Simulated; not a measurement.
Results of a calculation; reference values are marked as such.
Species: Th52+. Configuration: [Kr] 4d1 5p1 (not the ground configuration). Level of theory: scalar-relativistic Kohn-Sham, Wu-Cohen GGA, spin-unpolarised, spherical densities, finite nucleus; Fermi nuclear charge, rms radius 5.7848 fm (a radial shooting solver on a logarithmic mesh with Libxc functionals).

Local quantities along the radius. ELF = 1/(1 + alpha^2) is the electron localisation function; alpha = (tau - tau_W)/tau_unif compares the Pauli kinetic energy density with that of the uniform gas. tau is taken from the large components.

r (bohr)     ELF    alpha
0.0005558  1.000  0.01815
0.0007179  1.000  0.01940
0.00092    1.000  0.02106
0.001188   0.999  0.02344
0.001535   0.999  0.02682
0.001983   0.999  0.03175
0.002541   0.998  0.03891
0.003283   0.997  0.05051
0.00424    0.995  0.06985
0.005477   0.989   0.1043
0.007019   0.973   0.1675
0.009067   0.918   0.2992
0.01171    0.755   0.5702
0.01513    0.484    1.033
0.01939    0.341    1.389
0.02504    0.424    1.166
0.03235    0.645   0.7417
0.04179    0.754   0.5716
0.05355    0.653   0.7296
0.06917    0.372    1.298
0.08936    0.395    1.237
0.1154     0.695   0.6627
0.1479     0.749   0.5782
0.1911     0.386    1.262
0.2468     0.283    1.590
0.3188     0.725   0.6154
0.4086     0.510   0.9804
0.5278     0.082    3.337
0.6817     0.094    3.107
0.8806     0.033    5.425
1.128      0.001    38.54

On this mesh the ELF has minima near r = 0.019, 0.079, 0.22 bohr, which separate the shells, and maxima near 0.042 (0.75), 0.13 (0.76), 0.32 (0.73).

Self-consistent cycle (total energy in hartree, residual of the potential): 1: -24258.24049, 1e+02; 2: -24334.46852, 9e+01; 3: -24389.29800, 1e+00; 4: -24389.58871, 8e-01; 5: -24389.49262, 7e-03; 6: -24389.49314, 3e-04; 7: -24389.49319, 3e-04; 8: -24389.49318, 1e-04; 9: -24389.49318, 6e-05; 10: -24389.49318, 3e-05; 11: -24389.49317, 2e-05; 12: -24389.49317, 3e-08; 13: -24389.49317, 1e-08.

Run time: the calculation behind this took 0.15 s (wall time) on one thread of Arm Neoverse N1. The host was shared with other jobs, which can slow a run.
